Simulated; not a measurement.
`[CH3][In]([NH2])[CH]=O`. The species carries charge 0 and has multiplicity 1. In: def2 effective core potential.

```xyz
11

C     1.0806    1.7089   -0.2338
In   -0.0623   -0.0817    0.0449
N    -0.3365   -1.2961   -1.5440
C    -1.0604   -0.8985    1.8585
O    -1.0695   -0.3207    2.9119
H     1.1906    1.9216   -1.2973
H     2.0710    1.5845    0.2069
H     0.5916    2.5514    0.2555
H    -0.8509   -2.1611   -1.5233
H     0.0256   -1.1190   -2.4666
H    -1.5797   -1.8892    1.7872
```

**Question.** List the harmonic frequencies (cm⁻¹, unscaled) at PBE0-D4/def2-TZVP. (An estimate is asked.)

**Answer.** The program gave: 5, 27, 61, 95, 117, 200, 262, 371, 495, 518, 599, 644, 694, 733, 764, 1195, 1368, 1449, 1451, 1550, 1767, 2762, 3064, 3155, 3165, 3598, 3706.

Wall times of runs on this molecule (11 atoms): PBE0-D4/def2-TZVP relaxation, 1.8 min; PBE0-D4/def2-TZVP vibrational analysis, 3.1 min. They ran on 4 threads of Arm Neoverse V1. The hosts were shared with other jobs. The program was a development build.
